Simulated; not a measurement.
`N[SiH2]S[SiH](N)F` + `BNC` → `BN(C)[SiH2]N` + `N[SiH](F)S`  (ligand exchange at the Si–S bond)

Computed with an electronic-structure code on PBE0-D4/def2-TZVP structures; ΔE is electronic, products minus reactants. CCSD(T)/CBS adds triple-zeta CCSD(T) − MP2 to the extrapolated MP2 energy (def2 sets, frozen cores). DFT in def2-TZVPP. B3LYP here is the variant with VWN-RPA as its local correlation; programs differ in this. Each species was taken in one conformer, which may not be the lowest.

| level | ΔE (eV) |
| --- | --- |
| ωB97M-V | 0.29 |
| PBE | 0.36 |
| PBE0 | 0.34 |
| B3LYP | 0.25 |
| CCSD(T)/def2-TZVPP | 0.24 |
| MP2/def2-QZVPP | 0.28 |
| SCS-MP2/def2-QZVPP | 0.25 |
| CCSD/CBS(def2) | 0.25 |

(1) What does CCSD(T)/CBS give? (Best estimate.)

Largest T1 diagnostic among the species: 0.012.

Answers

(1) The program gave: +0.27 eV. The listed levels differ from it by 0.02, 0.09, 0.07, -0.02, -0.03, 0.01, -0.02, -0.02 eV.

The D4 term adds +0.06 eV with B3LYP and +0.04 eV with PBE0; it sums over pairs of atoms, weighted by their polarisabilities, and B3LYP, whose exchange is more repulsive, gets the larger term. In def2-TZVPP, CCSD(T) changes the Hartree–Fock value by +0.05 eV (the triples alone add +0.02 eV) and MP2 changes it by +0.08 eV.

CCSD(T)/CBS has its own doubt, a few kJ/mol and more with outer-core shells, so smaller differences from it don't rank the levels.

Wall times of runs on species here (8 to 14 atoms): PBE0-D4/def2-TZVPP single point (4 runs), 0.85 to 3.2 s each on 2 to 4 threads, plus one NVIDIA H100 GPU for one of the runs; PBE0-D4/def2-TZVP vibrational analysis (2 runs), 28 to 95 s each on 2 to 4 threads. They ran on AMD EPYC 7R13 or Arm Neoverse V2. The hosts and some GPUs were shared, so the times are rough. The program was a development build.
